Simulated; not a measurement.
BrCs (SMILES [Br][Cs]), singlet, at a GFN2-xTB geometry (such geometries of metal compounds can be far from the true shape) (core potentials on Cs).

The input:
Input:
```yaml
crystal:
  periodic: [false, false, false]
  atoms:
    - {symbol: Cs, position_ang: [-0.00000000, -0.00000000, -1.19327963]}
    - {symbol: Br, position_ang: [0.00000000, 0.00000000, 1.87515370]}
basis:
  gaussian:
    orbitals: def2-SVP
hamiltonian:
  xc: cam_b3lyp
```

### Question
What is the computed total energy (unnamed code with CAM-B3LYP/def2-SVP)?

### Answer
-2594.177387 Ha

### Question
Estimate the number of basis functions that CAM-B3LYP/def2-SVP returns for this input.

### Answer
56
